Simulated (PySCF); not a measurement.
GeH5O3P. Atoms are numbered in the order given.

```xyz
10

O     -0.3765     0.0945     1.8628
Ge    -0.2540     0.0135     0.0915
O     -1.1272     1.4915    -0.4011
O     -1.0948    -1.4506    -0.4652
P      1.8846    -0.1255    -0.7973
H     -0.7835     0.9305     2.1333
H     -1.3100     1.5269    -1.3497
H     -1.8489    -1.6624     0.1034
H      2.2020    -1.2487     0.0262
H      2.3869     0.8212     0.1479
```
Charge 0, spin multiplicity 1.

Coordinates come from a B3LYP-D3(BJ)/def2-SVP optimisation. Other conformers were not sampled.

Method: CAM-B3LYP/def2-TZVP (PySCF).

ESP charges are fitted to the potential on shells at 1.4 to 2.0 van der Waals radii. Atomic charges (e):

```
atom    IAO  ESP fit  meta-Löwdin  Mulliken
----  -----  -------  -----------  --------
O1    -0.78    -0.76        -0.75     -0.56
Ge2    1.31     0.93         1.27      0.77
O3    -0.79    -0.75        -0.75     -0.56
O4    -0.78    -0.70        -0.75     -0.56
P5    -0.06    -0.23        -0.11     -0.21
H6     0.37     0.47         0.35      0.32
H7     0.36     0.43         0.35      0.32
H8     0.36     0.43         0.34      0.32
H9     0.00     0.11         0.03      0.09
H10    0.00     0.08         0.02      0.08
```
